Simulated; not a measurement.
By single points with B3LYP-D3(BJ)/def2-SVP it is the lowest of the spin states computed. This state lies 0.80 eV below the relaxed state of multiplicity 3. The geometry has D3h symmetry (within 0.05 Å) and had no frequency check at the DFT level, so a distortion to lower symmetry isn't ruled out.

Species: bora-[2]triangulene (central B), multiplicity 1 `C1=CC2=CC=CC3=CC=CC(=C1)B23` (charge 0, multiplicity 1).

Computed with B3LYP-D3(BJ)/def2-SVP. No frequencies were computed at this level.

Input:
```yaml
crystal:
  periodic: [false, false, false]
  atoms:
    - { symbol: C, position_ang: [-2.426307, -1.420487, -0.000189] }
    - { symbol: C, position_ang: [-2.4684, -0.004987, -0.001291] }
    - { symbol: C, position_ang: [-1.307796, 0.751907, -0.000597] }
    - { symbol: C, position_ang: [-1.234389, 2.175606, -0.001599] }
    - { symbol: C, position_ang: [-0.017185, 2.8116, -0.001905] }
    - { symbol: C, position_ang: [1.229711, 2.140394, -0.001408] }
    - { symbol: C, position_ang: [1.305104, 0.756893, 0.000494] }
    - { symbol: C, position_ang: [2.5014, -0.018613, 0.001391] }
    - { symbol: C, position_ang: [2.443393, -1.390813, 0.002094] }
    - { symbol: C, position_ang: [1.238689, -2.135406, 0.002099] }
    - { symbol: C, position_ang: [0.002792, -1.509, 0.001703] }
    - { symbol: C, position_ang: [-1.267011, -2.156893, 0.001308] }
    - { symbol: B, position_ang: [0.0001, -0.0002, 0.001] }
    - { symbol: H, position_ang: [-3.37361, -1.944382, -0.000885] }
    - { symbol: H, position_ang: [-3.447498, 0.465718, -0.002589] }
    - { symbol: H, position_ang: [-2.141286, 2.771311, -0.003197] }
    - { symbol: H, position_ang: [0.00262, 3.894, -0.002607] }
    - { symbol: H, position_ang: [2.126714, 2.753189, -0.001412] }
    - { symbol: H, position_ang: [3.471002, 0.467982, 0.000987] }
    - { symbol: H, position_ang: [3.37069, -1.949218, 0.002192] }
    - { symbol: H, position_ang: [1.321483, -3.218507, 0.002701] }
    - { symbol: H, position_ang: [-1.330217, -3.239993, 0.00161] }
basis:
  gaussian: { orbitals: def2-svp }
hamiltonian:
  xc: b3lyp
  dispersion: d3bj
relax:
  max_steps: 150
```

Output:

```
Functional definition: B3LYP
2680 factors; integrals over basis functions are off by at most 4.4e-4 eV
mean field evaluation 1: about -13242.9196 eV, gradient 6.9e1 eV
mean field evaluation 2: about -13237.6767 eV, gradient 8.5e1 eV
mean field evaluation 4: about -13256.6710 eV, gradient 5.7e0 eV
mean field evaluation 8: about -13256.8367 eV, gradient 6.8e-1 eV
mean field evaluation 16: about -13256.8379 eV, gradient 6.6e-4 eV
mean field -13256.83787768 eV, -487.1798061973 hartree, gradient 4.7e-5 eV, S^2 0.000000; 0 other end points of the search recorded, 0 dependent functions left out
reference -13256.83817536 eV, -487.1798171368 hartree; 43, 43 occupied and 184, 184 virtual orbitals, 2680 factors
relax step   1: F+E_penalty+E_count = -13258.21337853 eV  Δ(F+E_penalty+E_count) = +0.000e0 eV  max|allowed force component| = 6.741e-1 eV/Å  Δτ_max = 0.0000 Å  (33 SCF iters, accepted)
these checks for a lower state are left out or cut short: starts, cluster_reference, orbital_swaps, neighbouring_geometries, increment
2680 factors; integrals over basis functions are off by at most 4.4e-4 eV
mean field -13256.92187476 eV, -487.1828930329 hartree, gradient 1.4e-5 eV, S^2 0.000000; 0 other end points of the search recorded, 0 dependent functions left out
reference -13256.92217423 eV, -487.1829040385 hartree; 43, 43 occupied and 184, 184 virtual orbitals, 2680 factors
relax step   2: F+E_penalty+E_count = -13258.28972359 eV  Δ(F+E_penalty+E_count) = -7.635e-2 eV  max|allowed force component| = 3.101e-1 eV/Å  Δτ_max = 0.0325 Å  (38 SCF iters, accepted)
these checks for a lower state are left out or cut short: starts, cluster_reference, orbital_swaps, neighbouring_geometries, increment
2680 factors; integrals over basis functions are off by at most 4.5e-4 eV
mean field evaluation 32: about -13256.9343 eV, gradient 4.5e-4 eV
mean field -13256.93427562 eV, -487.1833487561 hartree, gradient 1.3e-5 eV, S^2 0.000000; 0 other end points of the search recorded, 0 dependent functions left out
reference -13256.93457576 eV, -487.1833597862 hartree; 43, 43 occupied and 184, 184 virtual orbitals, 2680 factors
relax step   3: F+E_penalty+E_count = -13258.29975587 eV  Δ(F+E_penalty+E_count) = -1.003e-2 eV  max|allowed force component| = 1.659e-1 eV/Å  Δτ_max = 0.0117 Å  (38 SCF iters, accepted)
these checks for a lower state are left out or cut short: starts, cluster_reference, orbital_swaps, neighbouring_geometries, increment
2680 factors; integrals over basis functions are off by at most 4.5e-4 eV
mean field -13256.93718810 eV, -487.1834557878 hartree, gradient 1.1e-5 eV, S^2 0.000000; 0 other end points of the search recorded, 0 dependent functions left out
reference -13256.93748829 eV, -487.1834668195 hartree; 43, 43 occupied and 184, 184 virtual orbitals, 2680 factors
relax step   4: F+E_penalty+E_count = -13258.30258272 eV  Δ(F+E_penalty+E_count) = -2.827e-3 eV  max|allowed force component| = 1.258e-1 eV/Å  Δτ_max = 0.0052 Å  (38 SCF iters, accepted)
these checks for a lower state are left out or cut short: starts, cluster_reference, orbital_swaps, neighbouring_geometries, increment
2680 factors; integrals over basis functions are off by at most 4.5e-4 eV
mean field -13256.94030466 eV, -487.1835703195 hartree, gradient 1.2e-5 eV, S^2 0.000000; 0 other end points of the search recorded, 0 dependent functions left out
reference -13256.94060475 eV, -487.1835813476 hartree; 43, 43 occupied and 184, 184 virtual orbitals, 2680 factors
relax step   5: F+E_penalty+E_count = -13258.30627913 eV  Δ(F+E_penalty+E_count) = -3.696e-3 eV  max|allowed force component| = 6.165e-2 eV/Å  Δτ_max = 0.0082 Å  (37 SCF iters, accepted)
these checks for a lower state are left out or cut short: starts, cluster_reference, orbital_swaps, neighbouring_geometries, increment
2680 factors; integrals over basis functions are off by at most 4.5e-4 eV
mean field -13256.94073282 eV, -487.1835860541 hartree, gradient 8.6e-5 eV, S^2 0.000000; 0 other end points of the search recorded, 0 dependent functions left out
reference -13256.94103273 eV, -487.1835970756 hartree; 43, 43 occupied and 184, 184 virtual orbitals, 2680 factors
relax step   6: F+E_penalty+E_count = -13258.30731772 eV  Δ(F+E_penalty+E_count) = -1.039e-3 eV  max|allowed force component| = 2.267e-2 eV/Å  Δτ_max = 0.0048 Å  (31 SCF iters, accepted)
these checks for a lower state are left out or cut short: starts, cluster_reference, orbital_swaps, neighbouring_geometries, increment
2680 factors; integrals over basis functions are off by at most 4.5e-4 eV
mean field -13256.94092145 eV, -487.1835929860 hartree, gradient 1.3e-5 eV, S^2 0.000000; 0 other end points of the search recorded, 0 dependent functions left out
reference -13256.94122133 eV, -487.1836040065 hartree; 43, 43 occupied and 184, 184 virtual orbitals, 2680 factors
relax step   7: F+E_penalty+E_count = -13258.30745584 eV  Δ(F+E_penalty+E_count) = -1.381e-4 eV  max|allowed force component| = 1.441e-2 eV/Å  Δτ_max = 0.0019 Å  (30 SCF iters, accepted)
these checks for a lower state are left out or cut short: starts, cluster_reference, orbital_swaps, neighbouring_geometries, increment
2680 factors; integrals over basis functions are off by at most 4.5e-4 eV
mean field evaluation 64: about -13256.9411 eV, gradient 6.4e-5 eV
mean field -13256.94107419 eV, -487.1835985991 hartree, gradient 6.4e-5 eV, S^2 0.000000; 0 other end points of the search recorded, 0 dependent functions left out
reference -13256.94137409 eV, -487.1836096203 hartree; 43, 43 occupied and 184, 184 virtual orbitals, 2680 factors
relax step   8: F+E_penalty+E_count = -13258.30747991 eV  Δ(F+E_penalty+E_count) = -2.408e-5 eV  max|allowed force component| = 6.479e-3 eV/Å  Δτ_max = 0.0009 Å  (25 SCF iters, accepted)
2680 factors; integrals over basis functions are off by at most 4.5e-4 eV
mean field -13256.94107419 eV, -487.1835985991 hartree, gradient 6.4e-5 eV, S^2 0.000000; 1 other end points of the search recorded, 0 dependent functions left out
reference -13256.94137409 eV, -487.1836096203 hartree; 43, 43 occupied and 184, 184 virtual orbitals, 2680 factors
Total energy: -13258.30777982 eV, -487.2338241045 hartree
Atom 0 at    -2.463190    -1.422550    -0.000201 Å, force     0.000143    -0.002177     0.000177 eV/Å
Atom 1 at    -2.495215    -0.015570    -0.001145 Å, force    -0.001773    -0.001165    -0.000278 eV/Å
Atom 2 at    -1.305819     0.753728    -0.001182 Å, force     0.005915    -0.003111     0.000298 eV/Å
Atom 3 at    -1.234765     2.168511    -0.002071 Å, force     0.002399     0.001196     0.000216 eV/Å
Atom 4 at    -0.000371     2.844458    -0.001930 Å, force    -0.001734     0.000847    -0.000504 eV/Å
Atom 5 at     1.234124     2.168704    -0.000954 Å, force    -0.000542     0.002111     0.000426 eV/Å
Atom 6 at     1.305649     0.754006     0.000136 Å, force    -0.005816    -0.003240    -0.000627 eV/Å
Atom 7 at     2.495360    -0.014906     0.001187 Å, force     0.000047    -0.002464    -0.000372 eV/Å
Atom 8 at     2.463566    -1.421892     0.002061 Å, force     0.001443     0.000835     0.000660 eV/Å
Atom 9 at     1.261094    -2.153120     0.002110 Å, force     0.002256    -0.000829    -0.000400 eV/Å
Atom 10 at     0.000162    -1.507730     0.001022 Å, force    -0.000337     0.006479     0.000237 eV/Å
Atom 11 at    -1.260601    -2.153592     0.000875 Å, force    -0.002139     0.001549     0.000050 eV/Å
Atom 12 at    -0.000005     0.000002    -0.000035 Å, force     0.000000     0.000011     0.000174 eV/Å
Atom 13 at    -3.409269    -1.968828    -0.000265 Å, force     0.000680     0.000243     0.000047 eV/Å
Atom 14 at    -3.477141     0.476239    -0.001857 Å, force    -0.000161    -0.000090    -0.000094 eV/Å
Atom 15 at    -2.151859     2.772677    -0.002892 Å, force     0.000794     0.000152     0.000010 eV/Å
Atom 16 at    -0.000418     3.936924    -0.002704 Å, force    -0.000148    -0.000665     0.000020 eV/Å
Atom 17 at     2.151004     2.773168    -0.001062 Å, force     0.000051     0.000200     0.000160 eV/Å
Atom 18 at     3.477124     0.477255     0.001323 Å, force    -0.000217    -0.000792    -0.000015 eV/Å
Atom 19 at     3.409695    -1.968080     0.002850 Å, force    -0.000505     0.000449     0.000057 eV/Å
Atom 20 at     1.326130    -3.249397     0.003007 Å, force     0.000168    -0.000115    -0.000148 eV/Å
Atom 21 at    -1.325259    -3.249904     0.001626 Å, force    -0.000523     0.000577    -0.000093 eV/Å
Dipole moment:    -0.000001    -0.000001     0.000012 e Å
```

Cost: around 6 core-minutes (rough).
